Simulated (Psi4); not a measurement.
Input for Psi4:
```
memory 2 GB

molecule {
0 3
  Si   -0.03269801   -0.01543688    0.55306998
  F     1.10572363   -0.70625359   -0.38634522
  F    -1.05486006    0.73026650   -0.47398585
}

set basis 6-31g**
set reference uhf

energy('scf')
print_variables()
```

**Question.** Estimate the <S^2> that Psi4 with HF/6-31G** returns for this input.

**Answer.** 2.003

**Question.** What nuclear repulsion energy does HF/6-31G** give?

**Answer.** 98.3405 Eh

**Question.** What number of basis functions does HF/6-31G** give?

**Answer.** 49

**Question.** Predict the total energy from HF/6-31G**.

**Answer.** -487.7907 Eh

**Question.** What dipole moment does HF/6-31G** give?

**Answer.** 2.84 D

These values belong to the triplet set in the input, an excited state: the ground state of SiF2 is a closed-shell singlet. The SCF solution isn't shown to be the lowest triplet.
